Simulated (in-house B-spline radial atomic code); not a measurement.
# Bk⁶⁺: [Rn] 5f4 7g1 (an excited or competing configuration)

All numbers are computed (Dirac-Hartree-Fock, average of configuration; Fermi nucleus of rms radius 5.81532 fm) with a B-spline radial code for spherical atoms, not measured.

Z_r = [3n² - l(l+1)]/(2<r>); Z_e = n√(-2ε); the last column is Slater's effective charge. Values are occupation-weighted means over j. An effective charge above Z reflects the relativistic contraction of the inner shells.

```tsv
shell	electrons	ε (eV)	<r> (bohr)	Z_r	Z_e	Slater
1s	2	-132660	0.0126	119.03	98.74	96.70
2s	2	-25571	0.05201	115.37	86.70	92.85
2p	6	-21348	0.0491	101.84	79.22	92.85
3s	2	-6732.7	0.1356	99.52	66.74	85.75
3p	6	-5541.1	0.1401	89.22	60.54	85.75
3d	10	-4379.9	0.1296	81.03	53.83	75.85
4s	2	-1893	0.2934	81.81	47.18	69.25
4p	6	-1492.9	0.3152	72.96	41.90	69.25
4d	10	-1055.6	0.3288	63.88	35.23	57.85
4f	14	-633.22	0.3212	56.05	27.29	46.45
5s	2	-525.18	0.6031	62.18	31.06	39.35
5p	6	-392.88	0.672	54.31	26.87	39.35
5d	10	-239.16	0.7778	44.36	20.96	25.85
6s	2	-155.61	1.256	43.00	20.29	15.85
6p	6	-114.84	1.453	36.49	17.43	15.85
5f	4	-106.38	1.007	31.27	13.98	17.95
7g	1	-14.253	8.401	7.56	7.16	-
```

The least bound orbital is 7g7/2 at -14.25 eV, and it is also the most diffuse (<r> = 8.405 bohr).

Spin-orbit splittings of the orbital energies (j = l + 1/2 above j = l - 1/2 when positive): 2p 5001 eV, 3p 1179 eV, 3d 230 eV, 4p 319.6 eV, 4d 57.99 eV, 4f 15.56 eV, 5p 80.82 eV, 5d 12.59 eV, 6p 18.12 eV, 5f 1.883 eV, 7g -0.01232 eV.

For the 1s electron the small component carries 14.4 % of the norm, the zero-frequency Breit interaction raises the level by 616.3 eV, self-energy by 435.9 eV, and vacuum polarisation lowers it by 117.9 eV.

The run behind this took 2.3 s (wall time) on one thread (processor not recorded).
